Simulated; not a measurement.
Reactions of CH$_{4}$Cl$_{2}$OSTi, SMILES `C[S][Ti]([OH])([Cl])[Cl]`.

Gas-phase electronic energies from the program, PBE0-D4/def2-TZVP geometries. CCSD(T)/CBS adds triple-zeta CCSD(T) − MP2 to the extrapolated MP2 energy (def2 sets, frozen cores). This one scheme is used for every species. DFT in def2-TZVPP. B3LYP here is the variant with VWN-RPA as its local correlation; programs differ in this. Triplets are unrestricted, without spin–orbit coupling. For Se, Ti outer-core shells are correlated without core-valence functions, which leaves a few kJ/mol of doubt a bond. Scalar relativity is left out up to krypton. Each species was taken in one conformer, which may not be the lowest.

```csv
reaction,B3LYP-D4 (kcal/mol)
`C[S][Ti]([OH])([Cl])[Cl]` + HCl → `[OH][Ti]([Cl])([Cl])[Cl]` + CH₃SH,-10.9
`C[S][Ti]([OH])([Cl])[Cl]` → `[CH2]` (triplet) + `[OH][Ti]([SH])([Cl])[Cl]`,101.0
`C[S][Ti]([OH])([Cl])[Cl]` + H₂O → `[OH][Ti]([OH])([Cl])[Cl]` + CH₃SH,-6.0
`C[S][Ti]([OH])([Cl])[Cl]` + NH₃ → `[NH2][Ti]([OH])([Cl])[Cl]` + CH₃SH,6.2
`C[S][Ti]([OH])([Cl])[Cl]` + H–F → `[OH][Ti]([F])([Cl])[Cl]` + CH₃SH,-15.5
`C[S][Ti]([OH])([Cl])[Cl]` + `O[SiH2]N[SiH2]Cl` → `CO[SiH2]N[SiH2]Cl` + `[OH][Ti]([SH])([Cl])[Cl]`,9.6
`C[S][Ti]([OH])([Cl])[Cl]` + `[OH][Ti]([F])([Cl])[SeH]` → `C[O][Ti]([F])([Cl])[SeH]` + `[OH][Ti]([SH])([Cl])[Cl]`,5.0
`C[S][Ti]([OH])([Cl])[Cl]` + H₂S → `[OH][Ti]([SH])([Cl])[Cl]` + CH₃SH,1.7
```

Task: Give the CCSD(T)/CBS values in the same order. (Best estimate.)

Result: the program gave: -9.7, 102.8, -3.8, 6.7, -11.6, 11.9, 6.4, 2.1 kcal/mol.

Largest T1 diagnostic: 0.026, for `[OH][Ti]([SH])([Cl])[Cl]`, so its coupled-cluster energy is less sure.

Wall times of runs on species here (2 to 14 atoms): PBE0-D4/def2-TZVPP single point (17 runs), 0.15 to 7.5 s each on 2 to 4 threads, plus one NVIDIA H100 GPU for 3 of the runs; PBE0-D4/def2-TZVP relaxation (17 runs), 0.6 s to 2 min each on 2 to 4 threads, plus one NVIDIA H100 GPU for 4 of the runs. They ran on various AMD EPYC, Arm Neoverse and Intel Xeon processors (where recorded). Some hosts and some GPUs were shared, so the times are rough. The program was a development build.
